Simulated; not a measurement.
Values are calculated unless marked as measured or tabulated.
Fl, 114 electrons, occupied as [Rn] 5f14 6d9.75 7s2 7p2.25 (fractional occupations, a model configuration). Level of theory: scalar-relativistic Kohn-Sham, PBE, spin-polarised, spherical densities, point nucleus; open shells are filled with parallel spins first (spin-orbit coupling, left out, can overturn this in heavy ions) (a radial shooting solver on a logarithmic mesh with Libxc functionals).

Unscreened Slater integrals over Kohn-Sham orbitals (cm^-1). They are taken over the spin-up orbitals.

F0(7p,7p): 57127
F2(7p,7p): 30413
F0(7p,7s): 67814
G1(7p,7s): 30441
F0(7p,6d): 71235
F2(7p,6d): 22596
G1(7p,6d): 10157
G3(7p,6d): 7917.5
F0(7p,6p): 73334
F2(7p,6p): 15388
G0(7p,6p): 2153.4
G2(7p,6p): 2995.9
F0(7s,7s): 92189
F0(7s,6d): 104240
G2(7s,6d): 35959
F0(7s,6p): 111700
G1(7s,6p): 13706
F0(6d,6d): 128410
F2(6d,6d): 68349
F4(6d,6d): 45944
F0(6d,6p): 146610
F2(6d,6p): 72677
G1(6d,6p): 82024
G3(6d,6p): 51866
F0(6p,6p): 178460
F2(6p,6p): 97901

Derived for the open shells (J is the average intra-shell exchange parameter used in DFT+U). 6d: Racah B = F2/49 - 5 F4/441 = 874.0 cm^-1, C = 35 F4/441 = 3646 cm^-1, C/B = 4.17, F4/F2 = 0.672, J = (F2 + F4)/14 = 8164 cm^-1. 7p: J = F2/5 = 6083 cm^-1.

Run time: the run behind this needed 0.44 s of wall time on one thread (processor not recorded).
